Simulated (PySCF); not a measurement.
HS$_{2}$, charge -1, singlet, geometry from GFN2-xTB (a state made from the parent by changing its charge); DF-M062X/cc-pVQZ (PySCF).

Here is a job for PySCF.
```python
from pyscf import gto, scf, dft

mol = gto.Mole()
mol.atom = '''
    S     0.948766   -0.464055   -0.020366
    S    -0.842986    0.498437    0.018662
    H    -1.692474   -0.550123    0.027260
'''
mol.basis = 'cc-pvqz'
mol.charge = -1
mol.spin = 0
mol.verbose = 5
mol.build()

mf = dft.RKS(mol)
mf.xc = 'm062x'
mf = mf.density_fit(auxbasis='def2-universal-jkfit')
mf.kernel()
```

Task: Write the output that PySCF gives for this input, abridged.

Result: 
```
PySCF version 2.14.0

[INPUT] verbose = 5
[INPUT] max_memory = 4000
[INPUT] num. atoms = 3
[INPUT] num. electrons = 34
[INPUT] charge = -1
[INPUT] spin (= nelec alpha-beta = 2S) = 0
[INPUT] symmetry False subgroup None
[INPUT] Mole.unit = angstrom
[INPUT] Symbol           X                Y                Z      unit          X                Y                Z       unit  Magmom
[...]
[INPUT] ---------------- BASIS SET ----------------
[INPUT] l, kappa, [nprim/nctr], expnt,             c_1 c_2 ...
[INPUT] H
[...]
                                12.41             0.015343
                                2.824             0.075579
[...]
[INPUT] S
[...]
                                109000            0.000183482 -5.06631e-05 1.46948e-05
                                24800             0.000964278 -0.000266833 7.7546e-05
                                7014              0.00406537 -0.00112601 0.000326509
                                2278              0.0146973 -0.00411186 0.00119686
                                814.7             0.0465081 -0.0132454 0.00384799
                                313.4             0.125508 -0.0377004 0.0110539
                                127.7             0.268433 -0.0898554 0.0264645
                                54.48             0.384809 -0.167098 0.0508771
                                23.85             0.265372 -0.169354 0.053003
                                9.428             0.0437326 0.127824 -0.0425518
                                4.29              -0.00378807 0.564862 -0.250853
                                1.909             0.00218083 0.431767 -0.333152
[...]
                                366.4             0.00377571 -0.000958581
                                118.4             0.019836 -0.00513471
                                44.53             0.0742063 -0.0192641
                                18.38             0.197327 -0.053598
                                7.965             0.351851 -0.0960333
                                3.541             0.378687 -0.118183
                                1.591             0.170931 0.00923194
[...]
nuclear repulsion = 76.0707286970397
number of shells = 38
number of NR pGTOs = 206
number of NR cGTOs = 148
basis = cc-pvqz
ecp = {}

******** <class 'pyscf.df.df_jk.DFRKS'> ********
method = DFRKS
initial guess = minao
damping factor = 0
level_shift factor = 0
DIIS = <class 'pyscf.scf.diis.CDIIS'>
diis_start_cycle = 1
diis_space = 8
diis_damp = 0
SCF conv_tol = 1e-09
SCF conv_tol_grad = None
SCF max_cycles = 50
direct_scf = False
XC library pyscf.dft.libxc version 7.1.2
    S. Lehtola, C. Steigemann, M. J. T. Oliveira, and M. A. L. Marques,  SoftwareX 7, 1–5 (2018)
XC functionals = m062x
    Y. Zhao and D. G. Truhlar,  Theor. Chem. Acc. 120, 215 (2008)
    Y. Zhao and D. G. Truhlar,  Theor. Chem. Acc. 120, 215 (2008)
radial grids:
    Treutler-Ahlrichs [JCP 102, 346 (1995); DOI:10.1063/1.469408] (M4) radial grids

becke partition: Becke, JCP 88, 2547 (1988); DOI:10.1063/1.454033
pruning grids: <function nwchem_prune>
grids dens level: 3
symmetrized grids: False
atomic radii adjust function: <function treutler_atomic_radii_adjust>
small_rho_cutoff = 0
Set gradient conv threshold to 3.16228e-05
Initial guess from minao.
atom S rad-grids = 80, ang-grids = [ 50  50  50  50  50  50  50  50  50  50  50  50  50  50  50  50  50  50
  50  50  50  50  50  50  86  86  86  86  86  86  86  86  86  86  86  86
  86 350 350 350 350 350 350 350 350 350 434 434 434 434 434 434 434 434
 434 434 434 434 434 434 434 434 434 434 350 350 350 350 350 350 350 350
 350 350 350 350 350 350 350 350]
atom H rad-grids = 50, ang-grids = [ 50  50  50  50  50  50  50  50  50  50  50  50  50  50  50  86  86  86
  86 266 266 266 266 266 302 302 302 302 302 302 302 302 302 302 302 302
 302 266 266 266 266 266 266 266 266 266 266 266 266 266]
tot_boxes 1287, boxes in each direction [11  9  7]
Padding 0 grids
tot grids = 47568
nelec by numeric integration = 32.998460156169145
******** <class 'pyscf.df.df.DF'> ********
auxbasis = def2-universal-jkfit
num shells = 82, num cGTOs = 274
size of aux basis 274
int3c2e [1/1], AO [0:38], nrow = 11026
E1 = -1251.3974961291324  E2 = 378.33382096112985  Ecoul = 429.95449777081086  Exc = -51.620676809681015
init E= -796.992946470963
cond(S) = 15430.418622237186
[...]
  mo_energy =
[-8.99518074e+01 -8.99453635e+01 -8.33068328e+00 -8.32104853e+00
 -6.23858218e+00 -6.23763988e+00 -6.23586114e+00 -6.23082194e+00
 -6.22880941e+00 -6.22880567e+00 -9.85684573e-01 -7.41207982e-01
 -4.93257093e-01 -4.12291485e-01 -3.81955949e-01 -2.80497468e-01
 -2.31887396e-01 -5.98485485e-02  8.98850500e-03  1.61068234e-01
  1.63531964e-01  1.72854432e-01  1.95554510e-01  1.95898379e-01
  2.21999374e-01  2.32116896e-01  2.43710147e-01  2.53474992e-01
  2.57390124e-01  2.98376026e-01  3.26405134e-01  3.43790462e-01
  3.82957693e-01  4.84487092e-01  5.13409153e-01  5.35381145e-01
  5.52482327e-01  6.48504309e-01  6.78541195e-01  6.92484186e-01
  8.50770919e-01  9.20649483e-01  9.29264379e-01  9.37547814e-01
  9.38212606e-01  1.01261090e+00  1.02920942e+00  1.03816238e+00
  1.04055385e+00  1.05166928e+00  1.07518496e+00  1.10504234e+00
  1.13349403e+00  1.15613846e+00  1.15700496e+00  1.17511373e+00
  1.19468245e+00  1.19542423e+00  1.21499278e+00  1.21666496e+00
  1.25060819e+00  1.26326007e+00  1.30162190e+00  1.32343747e+00
  1.33015835e+00  1.36782860e+00  1.46806087e+00  1.56847998e+00
  1.67309739e+00  1.75075594e+00  1.76591864e+00  1.81879929e+00
  2.01369588e+00  2.07308193e+00  2.12237679e+00  2.15909210e+00
  2.28009622e+00  2.40433321e+00  2.57063127e+00  2.59150542e+00
  2.61211559e+00  2.63183281e+00  2.67479678e+00  2.69550244e+00
  2.72349615e+00  2.80403232e+00  2.85698818e+00  2.89460717e+00
  2.90347940e+00  2.91562285e+00  2.98509687e+00  3.00154816e+00
  3.00618331e+00  3.01192646e+00  3.01647591e+00  3.03405335e+00
  3.05459395e+00  3.06120864e+00  3.07856438e+00  3.08715576e+00
[...]
  5.39358051e+00  5.49856133e+00  5.53772577e+00  5.85440644e+00
  5.86766780e+00  5.87077981e+00  6.15997218e+00  6.20339766e+00
  6.34850056e+00  6.43720367e+00  6.73416888e+00  6.93397293e+00
  7.01322308e+00  7.66648343e+00  7.92009193e+00  7.93011350e+00
  7.97871307e+00  8.08363378e+00  8.48768662e+00  8.56054085e+00
  8.99654689e+00  1.02382519e+01  1.73155573e+01  1.94231467e+01]
nelec by numeric integration = 33.99999911199409
E1 = -1260.3509386663322  E2 = 387.24758550470733  Ecoul = 439.1712547982496  Exc = -51.92366929354225
cycle= 9 E= -797.032624464585  delta_E= -1.03e-09  |g|= 1.66e-05  |ddm|= 0.000144
[...]
  mo_energy =
[-8.97410241e+01 -8.96695924e+01 -8.07046319e+00 -8.00027244e+00
 -5.99123655e+00 -5.98905611e+00 -5.98584423e+00 -5.92243639e+00
 -5.91631303e+00 -5.91573659e+00 -6.42846865e-01 -4.61706910e-01
 -2.64234219e-01 -1.74815101e-01 -1.52736899e-01 -5.55717155e-02
 -2.20957864e-02  2.11989685e-01  2.29504696e-01  3.55634754e-01
  3.73796845e-01  3.96905218e-01  4.01381169e-01  4.02761625e-01
  4.53069131e-01  4.61367895e-01  4.64398893e-01  4.72287393e-01
  5.06395477e-01  5.16446493e-01  5.61924287e-01  5.98096531e-01
  6.16239266e-01  7.25401797e-01  7.51117749e-01  7.77076437e-01
  7.84917834e-01  8.78178457e-01  8.78826934e-01  9.01765299e-01
  1.05235645e+00  1.17171711e+00  1.18433512e+00  1.18923567e+00
  1.19238902e+00  1.27213994e+00  1.27960763e+00  1.29946241e+00
  1.31150407e+00  1.31536393e+00  1.36270874e+00  1.37005126e+00
  1.39284419e+00  1.41901890e+00  1.42304767e+00  1.43024108e+00
  1.43765556e+00  1.44305893e+00  1.47138615e+00  1.47960404e+00
  1.50866510e+00  1.51298773e+00  1.56160656e+00  1.57981068e+00
  1.58764047e+00  1.61719182e+00  1.71090273e+00  1.80342224e+00
  1.94949835e+00  2.00405265e+00  2.01401224e+00  2.08409482e+00
  2.26197923e+00  2.29155558e+00  2.35128217e+00  2.38939343e+00
  2.51027308e+00  2.65507095e+00  2.80886198e+00  2.83580317e+00
  2.84543013e+00  2.91085920e+00  2.95375261e+00  2.96963851e+00
  3.00466169e+00  3.08304573e+00  3.15235720e+00  3.19572825e+00
  3.22437955e+00  3.22478302e+00  3.25799514e+00  3.27806317e+00
  3.28622830e+00  3.29945776e+00  3.33964726e+00  3.34638540e+00
  3.35841942e+00  3.36283038e+00  3.36348265e+00  3.36725157e+00
  3.39126626e+00  3.40514384e+00  3.42576574e+00  3.44134478e+00
  3.45580043e+00  3.46616302e+00  3.48319541e+00  3.52055817e+00
  3.53778185e+00  3.56346539e+00  3.61352515e+00  3.63430362e+00
  3.73506304e+00  3.78706360e+00  3.79693205e+00  3.81671217e+00
  3.89424319e+00  4.01785080e+00  4.19663324e+00  4.22333986e+00
  4.31999447e+00  4.46987385e+00  4.54548128e+00  5.03678476e+00
  5.39357937e+00  5.49856006e+00  5.53772444e+00  5.85440360e+00
  5.86766358e+00  5.87077375e+00  6.15997020e+00  6.20339608e+00
  6.34849650e+00  6.43720022e+00  6.73416608e+00  6.93396775e+00
  7.01321798e+00  7.66647956e+00  7.92008597e+00  7.93010771e+00
  7.97871038e+00  8.08363114e+00  8.48767887e+00  8.56053324e+00
  8.99654566e+00  1.02382467e+01  1.73155546e+01  1.94231450e+01]
nelec by numeric integration = 33.99999911199603
E1 = -1260.3509786597158  E2 = 387.24762549788693  Ecoul = 439.1712973808851  Exc = -51.92367188299821
cycle= 10 E= -797.032624464789  delta_E= -2.04e-10  |g|= 5.35e-06  |ddm|= 7.25e-05
[...]
  mo_energy =
[-8.97410233e+01 -8.96695927e+01 -8.07046262e+00 -8.00027291e+00
 -5.99123599e+00 -5.98905558e+00 -5.98584366e+00 -5.92243688e+00
 -5.91631345e+00 -5.91573701e+00 -6.42846502e-01 -4.61706852e-01
 -2.64233949e-01 -1.74815250e-01 -1.52736813e-01 -5.55719181e-02
 -2.20958862e-02  2.11989881e-01  2.29504638e-01  3.55634748e-01
  3.73796881e-01  3.96905089e-01  4.01381204e-01  4.02761614e-01
  4.53069130e-01  4.61367862e-01  4.64398985e-01  4.72287334e-01
  5.06395452e-01  5.16446680e-01  5.61924139e-01  5.98096479e-01
  6.16239211e-01  7.25401708e-01  7.51117678e-01  7.77076573e-01
  7.84917732e-01  8.78178512e-01  8.78827438e-01  9.01765554e-01
  1.05235680e+00  1.17171699e+00  1.18433507e+00  1.18923587e+00
  1.19238916e+00  1.27214021e+00  1.27960796e+00  1.29946247e+00
  1.31150392e+00  1.31536388e+00  1.36270858e+00  1.37005125e+00
  1.39284429e+00  1.41901875e+00  1.42304762e+00  1.43024109e+00
  1.43765552e+00  1.44305864e+00  1.47138591e+00  1.47960389e+00
  1.50866496e+00  1.51298771e+00  1.56160639e+00  1.57981047e+00
  1.58764050e+00  1.61719165e+00  1.71090277e+00  1.80342236e+00
  1.94949808e+00  2.00405247e+00  2.01401230e+00  2.08409465e+00
  2.26197960e+00  2.29155667e+00  2.35128310e+00  2.38939477e+00
  2.51027406e+00  2.65507166e+00  2.80886305e+00  2.83580435e+00
  2.84543060e+00  2.91085910e+00  2.95375273e+00  2.96963857e+00
  3.00466172e+00  3.08304586e+00  3.15235706e+00  3.19572793e+00
  3.22437957e+00  3.22478281e+00  3.25799567e+00  3.27806386e+00
  3.28622862e+00  3.29945800e+00  3.33964740e+00  3.34638545e+00
  3.35841903e+00  3.36282990e+00  3.36348275e+00  3.36725160e+00
  3.39126603e+00  3.40514397e+00  3.42576544e+00  3.44134468e+00
  3.45580033e+00  3.46616295e+00  3.48319530e+00  3.52055795e+00
  3.53778147e+00  3.56346530e+00  3.61352500e+00  3.63430352e+00
  3.73506306e+00  3.78706339e+00  3.79693193e+00  3.81671210e+00
  3.89424306e+00  4.01785115e+00  4.19663367e+00  4.22334007e+00
  4.31999491e+00  4.46987373e+00  4.54548127e+00  5.03678482e+00
  5.39357969e+00  5.49855977e+00  5.53772426e+00  5.85440452e+00
  5.86766493e+00  5.87077568e+00  6.15997034e+00  6.20339662e+00
  6.34849848e+00  6.43720167e+00  6.73416812e+00  6.93396946e+00
  7.01321962e+00  7.66648142e+00  7.92008800e+00  7.93010975e+00
  7.97871254e+00  8.08363342e+00  8.48768022e+00  8.56053470e+00
  8.99654747e+00  1.02382478e+01  1.73155544e+01  1.94231454e+01]
nelec by numeric integration = 33.9999991119956
E1 = -1260.3509801527423  E2 = 387.24762699089536  Ecoul = 439.1712988506558  Exc = -51.923671859760404
Extra cycle  E= -797.032624464807  delta_E= -1.8e-11  |g|= 3.06e-06  |ddm|= 2.17e-05
converged SCF energy = -797.032624464807
```
